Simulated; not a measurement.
An input meant for GaH2(NCS) (CH₂GaNS) (charge 0, singlet).

```yaml
crystal:
  periodic: [false, false, false]
  atoms:
    - {symbol: Ga, position_ang: [0.681502, 1.182929, 0.000237]}
    - {symbol: H, position_ang: [2.228850, 1.038048, 0.042027]}
    - {symbol: H, position_ang: [-0.214028, 2.453111, -0.039223]}
    - {symbol: N, position_ang: [-0.240632, -0.410144, -0.003026]}
    - {symbol: C, position_ang: [-0.835050, -1.446849, -0.001495]}
    - {symbol: S, position_ang: [-1.620642, -2.817086, 0.001469]}
basis:
  gaussian: {orbitals: def2-mTZVPP}
hamiltonian: {xc: {name: wB97X-D}, dispersion: d3bjatm}
scf: {lower_state_search: off}
output: {forces: true}
```

```sh
$ dft run in.yaml --threads 4 --pin off --events-out ev --progress --plain --max-ram 3916MiB
```

Output, abridged:

```
Error: YAML parse error: error: line 12 column 19: hamiltonian.xc: no functional is named "wB97X-D"; the names, which are not case-sensitive, are SVWN5, SPW92, PBE, PBE0, PBEsol, revPBE, revPBE0, RPBE, rPW86-PBE, HSE06, wPBEh, LC-wPBE, HISS, HF, BLYP, B3LYP, B3LYP5, BHLYP, CAM-B3LYP, r2SCAN, r2SCANh, r2SCAN0, r2SCAN50, B97, wB97, wB97X, wB97X-V, B97M-V, wB97M-V, B2PLYP, B2GP-PLYP, PBE0-DH, PBE-QIDH
10 | basis:
11 |   gaussian: {orbitals: def2-mTZVPP}
12 | hamiltonian: {xc: {name: wB97X-D}, dispersion: d3bjatm}
13 | scf: {lower_state_search: off}
14 | output: {forces: true}
```

Q: What is wrong with this run?

A: The method's name isn't one that the program takes here. The input was rejected before any iteration.

The run behind this (6 atoms in its input) lasted 0.05 s of wall time on 4 threads of Intel Xeon Platinum 8488C. The host was shared, and the program was a development build.
